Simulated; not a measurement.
Basis sets compared for Er(CH2SiH3)3 (C₃H₁₅ErSi₃). Charge 0, multiplicity 4. Geometry PBE-D4/def2-SVP. The program on 4 threads of Intel Xeon on a shared host; times are rough, and most runs start from earlier orbitals.

```xyz
22

Er    0.023   -0.131   -0.159
C    -1.513    1.199   -1.410
Si   -2.107   -0.287   -2.323
H    -2.295    1.683   -0.787
H    -1.027    1.959   -2.059
H    -1.206   -1.441   -1.740
H    -3.493   -0.790   -2.022
H    -1.814   -0.393   -3.796
C    -0.630   -0.548    2.058
Si   -0.677    0.973    3.145
H    -1.639   -1.025    2.036
H     0.084   -1.291    2.488
H     0.687    1.627    3.185
H    -1.630    1.999    2.572
H    -1.093    0.757    4.585
C     2.326    0.445   -0.391
Si    2.711   -1.229   -1.061
H     2.518    1.269   -1.111
H     2.827    0.666    0.575
H     3.511   -2.167   -0.197
H     1.300   -1.930   -1.087
H     3.136   -1.344   -2.500
```

In the def2 sets Er takes a core potential; there is no spin–orbit coupling. With an open 4f shell the SCF may have ended on a state above the lowest.

| level | functions | energy (Eh) | HOMO (eV) | LUMO (eV) | wall time |
| --- | --- | --- | --- | --- | --- |
| PBE-D4/def2-SVP | 251 | -2006.4028 | -5.36 | -4.50 | 92 s |
| PBE0-D4/def2-SVP | 251 | -2006.2763 | -6.62 | -1.48 | 3.1 min |

**Question.** Estimate the rows for PBE-D4/def2-TZVP (with forces), PBE0-D4/def2-TZVP.

**Answer.** 
```csv
level,functions,energy (Eh),HOMO (eV),LUMO (eV),wall time
PBE-D4/def2-TZVP (with forces),389,-2006.8783,-5.43,-4.60,4.2 min
PBE0-D4/def2-TZVP,389,-2006.7401,-6.63,-1.52,7.7 min
```
